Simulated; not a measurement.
Results of a calculation; reference values are marked as such.
Lv, 116 electrons, occupied as [Rn] 5f13.5 6d10 7s2 7p4.5 (fractional occupations, a model configuration). Level of theory: scalar-relativistic Kohn-Sham, PBE, spin-unpolarised, spherical densities, finite nucleus; Fermi nuclear charge, rms radius 6.12 fm (estimated from 0.836 A^(1/3) + 0.57 fm) (a radial shooting solver on a logarithmic mesh with Libxc functionals).

X-ray form factor f0, the Fourier transform of the density (f0(0) = 116):

sin(theta)/lambda (1/angstrom)  f0 (electrons)
0.05                                   114.280
0.1                                    109.945
0.15                                   104.499
0.2                                     98.913
0.25                                    93.546
0.3                                     88.487
0.4                                     79.358
0.5                                     71.552
0.6                                     64.942
0.8                                     54.485
1                                       46.627
1.25                                    39.348
1.5                                     34.021
2                                       26.264

Run time: the calculation behind this took 0.29 s of wall time on one thread (processor not recorded).
